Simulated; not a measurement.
Species: Cf II. Configuration: [Rn] 5f10 7s1. Calculated with a radial shooting solver on a logarithmic mesh with Libxc functionals: Dirac Kohn-Sham, PBE, spin-unpolarised, spherical densities, point nucleus; open shells are shared between the two j in proportion to 2j + 1.

Radial electron density D(r) = 4 pi r^2 rho(r):

```
   r/bohr * D(r) (the largest magnitude, 193, reaches the edge; | marks zero)
 0.001828 |                  *
 0.002146 |                     *
 0.002518 |                         *
 0.002955 |                            *
  0.00344 |                                *
 0.004037 |                                    *
 0.004737 |                                       *
 0.005559 |                                          *
 0.006524 |                                           *
 0.007656 |                                            *
 0.008984 |                                            *
  0.01054 |                                          *
  0.01227 |                                        *
   0.0144 |                                       *
   0.0169 |                                      *
  0.01984 |                                       *
  0.02328 |                                           *
  0.02732 |                                                *
  0.03206 |                                                    *
  0.03762 |                                                      *
  0.04379 |                                                     *
  0.05139 |                                                 *
  0.06031 |                                             *
  0.07077 |                                            *
  0.08305 |                                               *
  0.09746 |                                                    *
   0.1144 |                                                     *
   0.1342 |                                               *
   0.1563 |                                       *
   0.1834 |                                  *
   0.2152 |                                    *
   0.2525 |                                       *
   0.2963 |                                     *
   0.3477 |                             *
   0.4081 |                   *
   0.4789 |              *
   0.5575 |             *
   0.6542 |            *
   0.7678 |          *
    0.901 |        *
    1.057 |     *
    1.241 |    *
    1.456 |   *
    1.709 | *
    1.989 |*
    2.334 |*
    2.739 *
    3.215 *
    3.772 *
    4.427 *
    5.195 *
    6.097 *
    7.097 *
    8.329 *
    9.774 *
```

D(r) has 4 maxima, at r = 0.00772, 0.0382, 0.108, 0.263 bohr, and minima at 0.0165, 0.0675, 0.189 bohr, inside which lie 2.11, 10.82, 30.25 electrons.

Run time: the run behind this took 0.21 s of wall time on one thread (processor not recorded).
